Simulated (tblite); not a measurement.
A tight-binding relaxation on `CO[C@@H]1[C@@H]([SiH3])[C@@H]1CCl`.

Computed with GFN2-xTB geometry optimisation, gas phase (tblite 0.8.0). Start geometry: from a force field or distance geometry. A driver script takes a list of jobs; this job's settings line and coordinates (Å) are shown.

Command:
```bash
OMP_NUM_THREADS=1 python probes_run.py task.json out
```

Input:
```
{"job": {"kind": "relax", "xc": "GFN2-xTB", "basis": "xTB"}, "charge": 0, "multiplicity": 1}
C      2.691400    -0.152400     0.531500
O      1.502900    -0.883400     0.212000
C      0.518300    -0.094200    -0.442400
C     -0.555200     0.507500     0.432600
Si    -1.250000     2.181200     0.026700
C     -0.891000    -0.670300    -0.458700
C     -1.159600    -2.013500     0.123600
Cl    -2.892800    -2.129600     0.490700
H      3.155400     0.217600    -0.383600
H      3.380400    -0.815600     1.046900
H      2.439100     0.684400     1.194600
H      0.807000     0.424800    -1.351400
H     -0.482900     0.323100     1.516700
H     -0.347500     3.239700     0.544500
H     -2.601100     2.363400     0.612500
H     -1.340800     2.341300    -1.442500
H     -1.455200    -0.510300    -1.363800
H     -0.619300    -2.201800     1.060300
H     -0.908900    -2.802600    -0.580900
```

Output:
```
step      E/eV     max force
  0    -724.54224    1.318
  1    -724.60552    0.574
  2    -724.63319    0.460
  3    -724.65036    0.267
  4    -724.65903    0.200
  5    -724.66411    0.181
  6    -724.66760    0.135
  7    -724.66979    0.094
  8    -724.67128    0.088
  9    -724.67225    0.063
... (40 lines left out)
 50    -724.68773    0.047
 51    -724.68804    0.049
 52    -724.68821    0.056
 53    -724.68854    0.034
 54    -724.68874    0.023
 55    -724.68883    0.016
 56    -724.68887    0.017
 57    -724.68892    0.015
 58    -724.68896    0.011
 59    -724.68899    0.010
```

«max force» is the largest atomic force in eV/Å.

**Question.** From which step on does the largest force stay under 0.1 eV/Å, and how much energy is left to gain from there?

**Answer.** From step 7 (0.094 eV/Å), 19.2 meV above the end.

Main results: energy lowered by 3.4 kcal/mol over 59 steps; largest atomic force 0.010 eV/Å at the end.

**Question.** Where do the atoms end?

**Answer.** 0.164 Å rms from the input after alignment:
```
atom  x, y, z in Å
C1     2.5852   -0.1260    0.5726
O2     1.5195   -0.9086    0.0841
C3     0.5166   -0.1413   -0.4997
C4    -0.5358    0.4986    0.3680
Si5   -1.2129    2.2116   -0.0108
C6    -0.8781   -0.6875   -0.5029
C7    -1.1354   -2.0188    0.1351
Cl8   -2.7731   -2.0552    0.8566
H9     3.0547    0.4459   -0.2364
H10    3.3084   -0.8188    0.9973
H11    2.2440    0.5719    1.3454
H12    0.8502    0.4042   -1.3832
H13   -0.4407    0.2467    1.4186
H14   -0.3227    3.1982    0.6068
H15   -2.5660    2.3248    0.5274
H16   -1.2264    2.4014   -1.4633
H17   -1.4747   -0.4993   -1.3876
H18   -0.4233   -2.2111    0.9362
H19   -1.0992   -2.8273   -0.5953
```

On Arm Neoverse V2, one thread, no GPU (shared host), this took 0.41 s of wall time.
Labels such as C1 count atoms from 1, the log's own numbers from 0.
